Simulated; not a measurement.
Au(PMe2H)Me (C₃H₁₀AuP). Charge 0, multiplicity 1. Geometry PBE0-D4/def2-SVP, basis def2-TZVP.

```xyz
15

Au   -0.016    0.166   -1.505
C     0.418   -1.572    1.551
C    -0.568    1.128    1.860
C     0.526    0.586   -3.447
P    -0.591   -0.297    0.709
H    -1.901   -0.801    0.931
H     0.340   -2.516    0.994
H     0.099   -1.732    2.591
H     1.472   -1.256    1.536
H     0.441    1.567    1.859
H    -1.270    1.892    1.497
H    -0.840    0.836    2.885
H     1.574    0.927   -3.502
H    -0.111    1.379   -3.872
H     0.427   -0.307   -4.087
```

```
run  HOMO (eV)  LUMO (eV)
  A      -5.49      -0.66
  B      -6.29      -0.23
  C      -7.55       0.58
  D      -6.12      -0.47
  E      -5.34      -0.96
```

In the def2 sets Au takes a core potential; there is no spin–orbit coupling. B3LYP takes the VWN-RPA correlation. No other spin state of charge 0 was run. Another isomer (singlet) lies 0.32 eV lower at PBE0-D4/def2-TZVP; other spin states weren't run for this one.

The runs used B3LYP, CAM-B3LYP, PBE, PBE0, r2SCAN. Estimate which is which.

A r2SCAN (0 % exact exchange); B PBE0 (25 % exact exchange); C CAM-B3LYP (range-separated); D B3LYP (20 % exact exchange); E PBE (0 % exact exchange). Exact exchange lowers occupied and raises empty levels; among semilocal functionals meta-GGAs tend to open the gap a little, and such runs are hard to tell apart. The gap grows from 4.37 eV (PBE) to 8.13 eV (CAM-B3LYP).

Cost: 5 timed runs behind this (inputs of 15 atoms) needed 3.2 to 5.5 s of wall time each (median 3.9 s), on 4 threads of Arm Neoverse V1. Among them: PBE0-D4/def2-TZVP single point, 3.9 s. Launch command: `dft run in.yaml --threads 4 --pin off --events-out ev --progress --plain --max-ram 4787MiB`. The hosts were shared, so the times are rough. The program was a development build.
